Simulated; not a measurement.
Reactions of C2H7AlTe, SMILES `[CH3][Al]([CH3])[TeH]`.

Program: an electronic-structure code. Geometries: PBE0-D4/def2-TZVP. ΔE: electronic, gas phase. CCSD(T)/CBS adds triple-zeta CCSD(T) − MP2 to the extrapolated MP2 energy (def2 sets, frozen cores). This one scheme is used for every species. Functionals use def2-TZVPP. Elements past krypton have def2 core potentials. For Ge, Te outer-core shells are correlated without core-valence functions, which leaves a few kJ/mol of doubt a bond. Scalar relativity is left out up to krypton. Each species was taken in one conformer, which may not be the lowest. Close contacts that the SMILES don't draw, and that count in the energies: Cl···Al 2.55 Å in `[CH3][Al]([CH3])[O]BCl`.

```
                                                                                     reaction  ωB97X-V (kcal/mol)  CCSD(T)/CBS(def2) (kcal/mol)
                       `[CH3][Al]([CH3])[TeH]` + `BN[SiH3]` → `BN[SiH2]C` + `[CH3][AlH][TeH]`                -0.7                           0.0
         `[CH3][Al]([CH3])[TeH]` + `N[SiH]([SiH3])S` → `[CH3][AlH][TeH]` + `CS[SiH](N)[SiH3]`                12.4                          13.5
                    `[CH3][Al]([CH3])[TeH]` + `BCC=O` → `B[CH2][Al]([CH3])[CH3]` + `O=C[TeH]`                21.9                          21.1
                           `[CH3][Al]([CH3])[TeH]` + `OBCl` → `[CH3][Al]([CH3])[O]BCl` + H₂Te                -8.9                          -7.6
                             `[CH3][Al]([CH3])[TeH]` + `BSC` → `CSB[TeH]` + `[CH3][AlH][CH3]`                17.9                          18.2
                           `[CH3][Al]([CH3])[TeH]` + GeH₄ → `[GeH3][TeH]` + `[CH3][AlH][CH3]`                15.9                          17.3
                    `[CH3][Al]([CH3])[TeH]` + `BC#CF` → `FC#C[TeH]` + `[BH2][Al]([CH3])[CH3]`                59.1                          60.7
`[CH3][Al]([CH3])[TeH]` + `[SiH3][SiH2]OBCl` → `[CH3][Al]([CH3])[O]BCl` + `[SiH3][SiH2][TeH]`                -5.2                          -5.5
        `[CH3][Al]([CH3])[TeH]` + `OC[SiH2]CCl` → `ClC[SiH2][TeH]` + `[CH3][Al]([CH3])[CH2]O`                18.3                          18.6
                       `[CH3][Al]([CH3])[TeH]` + `OB(O)O` → `[CH3][Al]([CH3])[O]B(O)O` + H₂Te                -6.1                          -4.3
```

Largest T1 diagnostic: 0.016, for `O=C[TeH]`.

Wall-clock times of runs on species here (3 to 15 atoms): PBE0-D4/def2-TZVPP single point (27 runs), 0.25 to 5 s each on 2 to 4 threads, plus one NVIDIA H100 GPU for 3 of the runs; wB97X-V/def2-TZVPP single point (27 runs), 0.75 to 12 s each on 2 to 4 threads, plus one NVIDIA H100 GPU for 3 of the runs; CCSD(T)/def2-TZVPP single point (27 runs), 0.75 s to 16 min each on 2 to 4 threads, plus one NVIDIA H100 GPU for 5 of the runs; PBE0-D4/def2-TZVP vibrational analysis (20 runs), 1.5 s to 4.5 min each on 2 to 4 threads. They ran on various AMD EPYC, Arm Neoverse and Intel Xeon processors (where recorded). Some hosts and some GPUs were shared with other jobs. The program was a development build.
